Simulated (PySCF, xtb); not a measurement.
In(Cl)2(NHMe) (CH4Cl2InN), SMILES C[NH][In]([Cl])[Cl]. The values are those of a single conformer.

Harmonic wavenumbers (cm⁻¹) from GFN2-xTB run with xtb 6.7.1 at its own minimum, in rising order: 49, 56, 75, 78, 191, 212, 272, 311, 380, 661, 1013, 1045, 1099, 1279, 1401, 1464, 1468, 2890, 2947, 2978, 3289.

Q: What does r2SCAN-D4/def2-SVP (PySCF 2.14.0) give at its own minimum? (Estimate from the structure and the level; the computed values follow.)

A: 61, 77, 90, 112, 141, 250, 349, 386, 443, 594, 1074, 1116, 1124, 1354, 1439, 1463, 1490, 2982, 3053, 3118, 3577. Paired by order, the mean absolute difference is 65 cm⁻¹ and the zero-point energies are 33.1 and 34.7 kcal/mol.
